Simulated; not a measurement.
CH4AlO (SMILES [CH3][Al][OH]), doublet, at a GFN2-xTB geometry (such geometries of metal compounds can be far from the true shape) (the spin is typed, not shown lowest).

The input:
Input:
```yaml
crystal:
  periodic: [false, false, false]
  atoms:
    - {symbol: Al, position_ang: [0.48113125, -0.04877740, 0.11465126]}
    - {symbol: C, position_ang: [-0.38584918, 1.34753615, -1.09815693]}
    - {symbol: H, position_ang: [-1.11963430, 1.95868395, -0.56673388]}
    - {symbol: H, position_ang: [-0.89773264, 0.89432897, -1.95075957]}
    - {symbol: H, position_ang: [0.37807063, 2.02131952, -1.49383572]}
    - {symbol: O, position_ang: [-0.20697998, -1.29160769, 0.96009771]}
    - {symbol: H, position_ang: [-0.64447510, -1.99258163, 1.42902268]}
basis:
  gaussian:
    orbitals: 6-31G*
magnetization: {spin_polarized: true, initial_magnetization: 1}
correlation: {method: ccsd_t, electrons: outside_noble_gas}
accuracy: high
```

Q: What does this run give for the T1 diagnostic, MP2 correlation energy, coupled-cluster correlation energy (without the perturbative part), total energy, SCF-reference <S^2>, number of basis functions?

A: 
```yaml
T1 diagnostic: 0.016
MP2 correlation energy: -0.3537 Eh
coupled-cluster correlation energy (without the perturbative part): -0.3797 Eh
total_energy: -357.3603 Eh
SCF-reference <S^2>: 0.758
number_of_basis_functions: 57
```
